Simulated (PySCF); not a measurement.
# Finite-field polarisability of N²⁺ (nitrogen, charge +2)

[He] 2s2 2p1, 2P determinant. Computed with PySCF 2.14 in x2c-TZVPPall with one added diffuse shell each of s, p, d type (6s4p3d1f, 40 functions), with the spin-free X2C one-electron Hamiltonian (Gaussian nucleus). Frozen: 1s2. Energy changes in a uniform field (μhartree):

| axis | F (au) | HF | MP2 | CCSD | CCSD(T) |
| --- | --- | --- | --- | --- | --- |
| x | 0.0084 | -99.062 | -91.118 | -88.161 | -88.106 |
| x | 0.0168 | -396.220 | -364.537 | -352.666 | -352.445 |
| y | 0.009 | -100.354 | -95.125 | -91.324 | -91.276 |
| y | 0.018 | -401.380 | -380.488 | -365.290 | -365.098 |

By symmetry the remaining axis equals x.

Problem. Derive α along x at CCSD(T) from the two fields.

Solution. With ΔE = −αF²/2 − γF⁴/24, α = −(16 ΔE(F) − ΔE(2F))/(6F²) = 2.497 bohr³.

Problem. And the mean polarisability at each level?

Solution. The components xx, yy, zz at CCSD(T) are 2.497, 2.254, 2.497, the third axis being equal by symmetry to one of the two computed. Means: HF 2.698, MP2 2.505, CCSD 2.418, CCSD(T) 2.416 bohr³.
